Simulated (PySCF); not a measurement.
The aim was a calculation of C$_{2}$F$_{3}$N, singlet, at a GFN2-xTB geometry with CCSD/STO-3G run with PySCF.

The PySCF input:
```python
from pyscf import gto, scf, cc

mol = gto.Mole()
mol.atom = '''
C    -0.00032390    0.00326018   -0.30776782
C     0.00123066   -0.01238705    1.16936308
F    -0.00806551    1.25382298   -0.77656620
F     1.08144338   -0.60808570   -0.79743600
Ff    -1.07587137   -0.62063930   -0.79529858
N     0.00242871   -0.02444580    2.30773363
'''
mol.basis = 'sto-3g'
mol.charge = 0
mol.spin = 0
mol.verbose = 4
mol.build()

mf = scf.RHF(mol)
mf.kernel()

mycc = cc.CCSD(mf)
mycc.kernel()
print('E(CCSD) = %.10f' % mycc.e_tot)
mf.analyze()
```

It wrote (shortened):

```
Traceback (most recent call last):
  File "input.py", line 16, in <module>
  File "site-packages/pyscf/gto/mole.py", line 2558, in build
  File "site-packages/pyscf/gto/mole.py", line 394, in format_atom
  File "site-packages/pyscf/gto/mole.py", line 394, in <listcomp>
  File "site-packages/pyscf/gto/mole.py", line 373, in str2atm
  File "site-packages/pyscf/data/elements.py", line 1218, in _atom_symbol
RuntimeError: Unsupported atom symbol FF
```

Task: Why isn't this the intended calculation, and what should change?

Result: The element symbol of atom 5 was typed as Ff. The program stops before any SCF cycle: `RuntimeError: Unsupported atom symbol FF`. Mend: type F.
```diff
 mol.atom = '''
-C    -0.00032390    0.00326018   -0.30776782
-C     0.00123066   -0.01238705    1.16936308
-F    -0.00806551    1.25382298   -0.77656620
-F     1.08144338   -0.60808570   -0.79743600
-Ff    -1.07587137   -0.62063930   -0.79529858
-N     0.00242871   -0.02444580    2.30773363
+    C    -0.000324    0.003260   -0.307768
+    C     0.001231   -0.012387    1.169363
+    F    -0.008066    1.253823   -0.776566
+    F     1.081443   -0.608086   -0.797436
+    F    -1.075871   -0.620639   -0.795299
+    N     0.002429   -0.024446    2.307734
 '''
```
The mended run converges to -422.89615 Eh.
